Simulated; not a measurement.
Calculated with an electronic-structure code (gas phase, PBE0-D4/def2-TZVP geometries, no zero-point term in ΔE). CCSD(T)/CBS adds triple-zeta CCSD(T) − MP2 to the extrapolated MP2 energy (def2 sets, frozen cores). Functionals use def2-TZVPP. B3LYP here is the variant with VWN-RPA as its local correlation; programs differ in this. def2 core potentials past Kr. For In outer-core shells are correlated without core-valence functions, which leaves a few kJ/mol of doubt a bond. Each species was taken in one conformer, which may not be the lowest.

Consider the substitution at a C–C bond: `B[SiH2]OCC` + `[OH][In]([F])[SH]` → `C[O][In]([F])[SH]` + `B[SiH2]OC`.

(1) Is it downhill or uphill in electronic energy at CCSD(T)/CBS, and by how much? (An estimate is asked.)

(2) What do these levels give: B3LYP-D4, B2PLYP, r2SCAN, B3LYP, HF/def2-TZVPP, MP2/def2-TZVPP, SCS-MP2/def2-TZVPP, CCSD/def2-TZVPP, HF/def2-QZVPP, MP2/def2-QZVPP, HF/CBS(def2), MP2/CBS(def2)? (Estimate.)

Largest T1 diagnostic among the species: 0.016.

## Answers

(1) The calculation gave: Uphill: ΔE = +75.4 kJ/mol.

(2) Computed: B3LYP-D4 68.7, B2PLYP 70.7, r2SCAN 73.2, B3LYP 67.0, HF/def2-TZVPP 64.3, MP2/def2-TZVPP 78.7, SCS-MP2/def2-TZVPP 73.2, CCSD/def2-TZVPP 73.0, HF/def2-QZVPP 63.8, MP2/def2-QZVPP 79.6, HF/CBS(def2) 63.7, MP2/CBS(def2) 80.6 kJ/mol.

In def2-TZVPP, CCSD(T) changes the Hartree–Fock value by +9.1 kJ/mol (the triples alone add +0.4 kJ/mol) and MP2 changes it by +14.4 kJ/mol.

Wall times of runs on species here (6 to 14 atoms): PBE0-D4/def2-TZVPP single point (4 runs), 2.5 to 3.7 s each on 2 to 4 threads; CCSD(T)/def2-TZVPP single point (4 runs), 5.5 s to 5.8 min each on 2 to 4 threads, plus one NVIDIA H100 GPU for one of the runs. They ran on various AMD EPYC, Arm Neoverse and Intel Xeon processors (where recorded). Some hosts and some GPUs were shared, so the times are rough. The program was a development build.
